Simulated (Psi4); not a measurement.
C3H6Cl, charge +1, singlet, geometry from GFN2-xTB (a state made from the parent by changing its charge); CAM-B3LYP/3-21G in Psi4.

Here is a job for Psi4.
```
memory 2 GB

molecule {
1 1
  C    -1.07175812    0.22592028   -1.22993607
  C     0.05452937    0.08696644   -0.32398934
  C     1.41248998    0.31471623   -0.78567211
  Cl   -0.21158326   -0.33507559    1.24940613
  H    -1.38008408    1.28080775   -1.23721118
  H    -0.79585246   -0.00096702   -2.26031663
  H    -1.94708572   -0.34181909   -0.91872643
  H     1.80922614   -0.63456906   -1.17219178
  H     2.09125907    0.61704149    0.01054638
  H     1.44788511    1.01017346   -1.62441962
}

set basis 3-21g

energy('cam-b3lyp')
print_variables()
```

**Question.** Write the output that Psi4 gives for this input, abridged.

**Answer.** 
```
   => Loading Basis Set <=

    Name: 3-21G
    Role: ORBITAL
    Keyword: BASIS

         ---------------------------------------------------------
                                   SCF
               by Justin Turney, Rob Parrish, Andy Simmonett
                          and Daniel G. A. Smith
                              RKS Reference
         ---------------------------------------------------------

  ==> Geometry <==

    Molecular point group: c1
    Full point group: C1

    Geometry (in Angstrom), charge = 1, multiplicity = 1:

       Center              X                  Y                   Z               Mass
    ------------   -----------------  -----------------  -----------------  -----------------
         C           -1.053310573032     0.255007797039    -1.338439139599    12.000000000000
         C            0.072976916968     0.116053957039    -0.432492409599    12.000000000000
         C            1.430937526968     0.343803747039    -0.894175179599    12.000000000000
         CL          -0.193135713032    -0.305988072961     1.140903060401    34.968852682000
         H           -1.361636533032     1.309895267039    -1.345714249599     1.007825032230
         H           -0.777404913032     0.028120497039    -2.368819699599     1.007825032230
         H           -1.928638173032    -0.312731572961    -1.027229499599     1.007825032230
         H            1.827673686968    -0.605481542961    -1.280694849599     1.007825032230
         H            2.109706616968     0.646129007039    -0.097956689599     1.007825032230
         H            1.466332656968     1.039260977039    -1.732922689599     1.007825032230

  Running in c1 symmetry.

  Rotational constants: A =      0.29262  B =      0.16475  C =      0.10952 [cm^-1]
  Rotational constants: A =   8772.48600  B =   4939.11173  C =   3283.33170 [MHz]
  Nuclear repulsion =  159.899450214143087

  Charge       = 1
  Multiplicity = 1
  Electrons    = 40
  Nalpha       = 20
  Nbeta        = 20

  ==> Algorithm <==

  SCF Algorithm Type is DF.
  DIIS enabled.
  MOM disabled.
  Fractional occupation disabled.
  Guess Type is SAD.
  Energy threshold   = 1.00e-06
  Density threshold  = 1.00e-06
  Integral threshold = 1.00e-12

  ==> Primary Basis <==

  Basis Set: 3-21G
    Blend: 3-21G
    Number of shells: 34
    Number of basis functions: 52
    Number of Cartesian functions: 52
    Spherical Harmonics?: false
    Max angular momentum: 1

  ==> DFT Potential <==

   => LibXC <=

    Version 7.1.2
    S. Lehtola, C. Steigemann, M. J. T. Oliveira, and M. A. L. Marques,  SoftwareX 7, 1–5 (2018) (10.1016/j.softx.2017.11.002)

   => Composite Functional: CAM-B3LYP <=

    CAM-B3LYP Hyb-GGA Exchange-Correlation Functional

    T. Yanai, D. P. Tew, and N. C. Handy,  Chem. Phys. Lett. 393, 51 (2004) (10.1016/j.cplett.2004.06.011)

    Deriv               =              1
    GGA                 =           TRUE
    Meta                =          FALSE

    Exchange Hybrid     =           TRUE
    MP2 Hybrid          =          FALSE

   => Exchange Functionals <=

    0.3500         Becke 88 [omega = 0.3300]
    0.4600   Short-range recipe for B88 functional - erf [omega = 0.3300]

   => Exact (HF) Exchange <=

    0.4600            HF,LR [omega = 0.3300]
    0.1900               HF

   => Correlation Functionals <=

    0.1900   Vosko, Wilk & Nusair (VWN5)
    0.8100   Lee, Yang & Parr

   => LibXC Density Thresholds  <==

    XC_HYB_GGA_XC_CAM_B3LYP:  1.00E-14

   => Molecular Quadrature <=

    Radial Scheme          =       TREUTLER
    Pruning Scheme         =           NONE
    Nuclear Scheme         =       TREUTLER

    Blocking Scheme        =         OCTREE
    BS radius alpha        =              1
    Pruning alpha          =              1
    Radial Points          =             75
    Spherical Points       =            302
    Total Points           =         212048
    Total Blocks           =           1635
    Max Points             =            256
    Max Functions          =             50
    Weights Tolerance      =       1.00E-15

   => Loading Basis Set <=

    Name: (3-21G AUX)
    Role: JKFIT
    Keyword: DF_BASIS_SCF

  ==> Integral Setup <==

  SCF_SUBTYPE=INCORE selected. In-core MEM_DF algorithm will be used.
  Using in-core AOs.

  ==> MemDFJK: Density-Fitted J/K Matrices <==

    J tasked:                   Yes
    K tasked:                   Yes
    wK tasked:                  Yes
    Omega:                3.300E-01
    Algorithm:                 Core
    Schwarz Cutoff:           1E-12
    Mask sparsity (%):       1.9231
    Fitting Condition:        1E-10

   => Auxiliary Basis Set <=

  Basis Set: (3-21G AUX)
    Blend: DEF2-UNIVERSAL-JKFIT
    Number of shells: 149
    Number of basis functions: 542
    Number of Cartesian functions: 542
    Spherical Harmonics?: false
    Max angular momentum: 4

  Minimum eigenvalue in the overlap matrix is 1.2886605396E-02.
  Reciprocal condition number of the overlap matrix is 2.8806298046E-03.
    Using symmetric orthogonalization.

  ==> Pre-Iterations <==

  SCF Guess: Superposition of Atomic Densities via on-the-fly atomic UHF (no occupation information).

   -------------------------
    Irrep   Nso     Nmo
   -------------------------
     A         52      52
   -------------------------
    Total      52      52
   -------------------------

  ==> Iterations <==

                           Total Energy        Delta E     RMS |[F,P]|

   @DF-RKS iter SAD:  -574.85546870965470   -5.74855e+02   0.00000e+00
   @DF-RKS iter   1:  -574.76907810925718    8.63906e-02   8.95550e-03 ADIIS/DIIS
   @DF-RKS iter   2:  -574.80691049986012   -3.78324e-02   7.16146e-03 ADIIS/DIIS
   @DF-RKS iter   3:  -574.87288349325968   -6.59730e-02   6.48764e-04 ADIIS/DIIS
   @DF-RKS iter   4:  -574.87335224860158   -4.68755e-04   3.02959e-04 ADIIS/DIIS
   @DF-RKS iter   5:  -574.87348971494202   -1.37466e-04   9.02494e-05 DIIS
   @DF-RKS iter   6:  -574.87350225234934   -1.25374e-05   1.70013e-05 DIIS
   @DF-RKS iter   7:  -574.87350286444234   -6.12093e-07   2.32579e-06 DIIS
   @DF-RKS iter   8:  -574.87350288449716   -2.00548e-08   3.49614e-07 DIIS
  Energy and wave function converged.

  ==> Post-Iterations <==

   Electrons on quadrature grid:
      Ntotal   =   39.9999662731 ; deviation = -3.373e-05

    Orbital Energies [Eh]
    ---------------------

    Doubly Occupied:

       1A   -101.160475     2A    -10.592875     3A    -10.429006
       4A    -10.428621     5A     -9.733568     6A     -7.507873
       7A     -7.498607     8A     -7.493610     9A     -1.268161
      10A     -1.107974    11A     -1.039403    12A     -0.870965
      13A     -0.788039    14A     -0.775263    15A     -0.765837
      16A     -0.687138    17A     -0.684421    18A     -0.673532
      19A     -0.647447    20A     -0.617638

    Virtual:

      21A     -0.297754    22A     -0.112413    23A     -0.021996
      24A      0.005625    25A      0.023008    26A      0.029104
      27A      0.031421    28A      0.061520    29A      0.122535
      30A      0.123623    31A      0.321418    32A      0.406228
      33A      0.406313    34A      0.425996    35A      0.502532
      36A      0.538075    37A      0.604600    38A      0.606205
      39A      0.668846    40A      0.674593    41A      0.689009
      42A      0.802288    43A      0.833194    44A      0.871044
      45A      0.890622    46A      0.898215    47A      0.958649
      48A      0.992373    49A      0.996466    50A      1.352479
      51A      1.744419    52A      1.771913

    Final Occupation by Irrep:
              A
    DOCC [    20 ]
    NA   [    20 ]
    NB   [    20 ]

  @DF-RKS Final Energy:  -574.87350288449716

   => Energetics <=

    Nuclear Repulsion Energy =            159.8994502141430871
    One-Electron Energy =               -1096.2156168322776466
    Two-Electron Energy =                 396.0453743926620973
    DFT Exchange-Correlation Energy =     -34.6027106590247939
    Empirical Dispersion Energy =           0.0000000000000000
    VV10 Nonlocal Energy =                  0.0000000000000000
    Total Energy =                       -574.8735028844971566

Computation Completed

Properties will be evaluated at   0.000000,   0.000000,   0.000000 [a0]

Properties computed using the SCF density matrix

 Multipole Moments:

 ------------------------------------------------------------------------------------
     Multipole            Electronic (a.u.)      Nuclear  (a.u.)        Total (a.u.)
 ------------------------------------------------------------------------------------

 L = 1.  Multiply by 2.5417464519 to convert [e a0] to [Debye]
 Dipole X            :         -1.2084942            1.4292933            0.2207991
 Dipole Y            :         -1.9116755            2.2536655            0.3419899
 Dipole Z            :          7.1285623           -8.4066848           -1.2781225
 Magnitude           :                                                    1.3413823

 ------------------------------------------------------------------------------------

  Variable Map:
  ----------------------------------------------------------------------------
  "CURRENT ENERGY"              =>    -574.873502884497
  "CURRENT REFERENCE ENERGY"    =>    -574.873502884497
  "DD SOLVATION ENERGY"         =>       0.000000000000
  "DFT FUNCTIONAL TOTAL ENERGY" =>    -574.873502884497
  "DFT TOTAL ENERGY"            =>    -574.873502884497
  "DFT VV10 ENERGY"             =>       0.000000000000
  "DFT XC ENERGY"               =>     -34.602710659025
  "GRID ELECTRONS ALPHA"        =>      19.999983136574
  "GRID ELECTRONS BETA"         =>      19.999983136574
  "GRID ELECTRONS TOTAL"        =>      39.999966273149
  "NUCLEAR REPULSION ENERGY"    =>     159.899450214143
  "ONE-ELECTRON ENERGY"         =>   -1096.215616832278
  "PCM POLARIZATION ENERGY"     =>       0.000000000000
  "PE ENERGY"                   =>       0.000000000000
  "SCF ITERATION ENERGY"        =>    -574.873502884497
  "SCF ITERATIONS"              =>       8.000000000000
  "SCF TOTAL ENERGY"            =>    -574.873502884497
  "TWO-ELECTRON ENERGY"         =>     396.045374392662
  "XC GRID RADIAL POINTS"       =>      75.000000000000
  "XC GRID SPHERICAL POINTS"    =>     302.000000000000
  "XC GRID TOTAL POINTS"        =>  212048.000000000000

  Array Variable Map:
  ----------------------------------------------------------------------------
  "CURRENT DIPOLE"              =>       0.220799135411 ... -1.278122518477 1 by 3
  "SCF DIPOLE"                  =>       0.220799135411 ... -1.278122518477 1 by 3
  "SCF TOTAL ENERGIES"          =>    -574.855468709655 ... -574.873502884497 1 by 9
```
